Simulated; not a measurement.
Program: an electronic-structure code.

Input:

```yaml
crystal:
  periodic: [false, false, false]
  atoms:
    - { symbol: "N", position_ang: [-0.552045, 1.126423, 0.134638] }
    - { symbol: Al, position_ang: [0.230938, -0.44906, -0.062082] }
    - { symbol: S, position_ang: [2.413755, -0.667427, -0.034878] }
    - { symbol: S, position_ang: [-0.926759, -2.290728, -0.346823] }
    - { symbol: H, position_ang: [-0.078192, 1.98621, 0.394264] }
    - { symbol: H, position_ang: [-1.542891, 1.306935, 0.004954] }
    - { symbol: H, position_ang: [2.640804, 0.658362, -0.195076] }
    - { symbol: H, position_ang: [-2.093509, -1.727915, 0.049203] }
magnetization:
  spin_polarized: true
  initial_magnetization: 1
basis:
  gaussian: { orbitals: def2-SVP }
hamiltonian:
  xc: b3lyp
  dispersion: d4
neb:
  order_check: false
  images: 7
  f_tol: 0.05
  max_iterations: 6
  initial_path: idpp
  final_atoms:
    - { symbol: "N", position_ang: [-0.77742208, 1.29928689, 0.16042366] }
    - { symbol: Al, position_ang: [0.26931725, -0.09938126, -0.11504627] }
    - { symbol: S, position_ang: [2.43890398, 0.20650549, -0.20874811] }
    - { symbol: S, position_ang: [-0.55079409, -2.12114115, -0.36600752] }
    - { symbol: H, position_ang: [-0.44295125, 2.22298008, 0.41898334] }
    - { symbol: H, position_ang: [-1.78756401, 1.31515654, 0.06212344] }
    - { symbol: H, position_ang: [2.72187726, -1.11187783, -0.08972672] }
    - { symbol: H, position_ang: [-1.77926607, -1.76872877, 0.08219818] }
```

Launched with:

```bash
$ dft run input.yaml --threads 1 --pin off --max-ram 2048MiB --backend cpu --events-out ev --progress --plain --runs-dir out
```

Question: What does the program answer?

Answer: The input was rejected before any iteration.

```
Error: a molecule whose nuclei and cores have a total charge of 56 cannot have a net charge of 0 together with 1 unpaired electrons
```

Time and hardware: the B3LYP-D4/def2-SVP path search behind this (8 atoms in its input) lasted 0.1 s of wall time on one thread of Intel Xeon at 2.7 GHz. The host was shared, and the program was a development build.
